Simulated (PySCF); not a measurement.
**Polarisability and C₆ of Sg⁸³⁺ (seaborgium, charge +83)**

[Ar] 3d5, high-spin 6S determinant. Calculation: PySCF 2.14, in an uncontracted even-tempered set (16 s from 31 bohr⁻², ratio 2.5; 10 p from 40 bohr⁻², ratio 2.5; 7 d from 40 bohr⁻², ratio 2.5; 4 f from 150 bohr⁻², ratio 2.7; 3 g from 220 bohr⁻², ratio 2.7); the non-relativistic Hamiltonian (point nucleus). Coupled (time-dependent) response in atomic units; α is the mean over directions.

```
method  mean α (bohr³)  C₆ (like pair)      S(−4)
   UHF       0.0009682       2.381e-05  2.342e-06
  PBE0       0.0009621       2.378e-05  2.284e-06
```

S(−4) is the Cauchy moment in α(ω) = α(0) + S(−4) ω² + …

α(iu) at UHF:

| u (hartree) | α(iu) (bohr³) |
| --- | --- |
| 0 | 0.0009682 |
| 3.00 | 0.0009477 |
| 6.00 | 0.0008922 |
| 12.0 | 0.0007330 |
| 18.0 | 0.0005842 |
| 24.0 | 0.0004747 |
| 30.0 | 0.0003994 |
| 45.0 | 0.0002969 |
| 60.0 | 0.0002492 |
| 90.0 | 0.0002040 |
| 150 | 0.0001591 |

For an ion, C₆ is the dispersion term alone; charge-induced terms of lower order in 1/R come first.

A non-relativistic calculation at this Z misses sizeable relativistic shifts. Spin-orbit coupling, which splits the p, d and f shells strongly at this Z, is absent. Spin-orbit coupling is strong in this species (close to jj coupling), so the high-spin LS determinant is a model state, not a physical level.
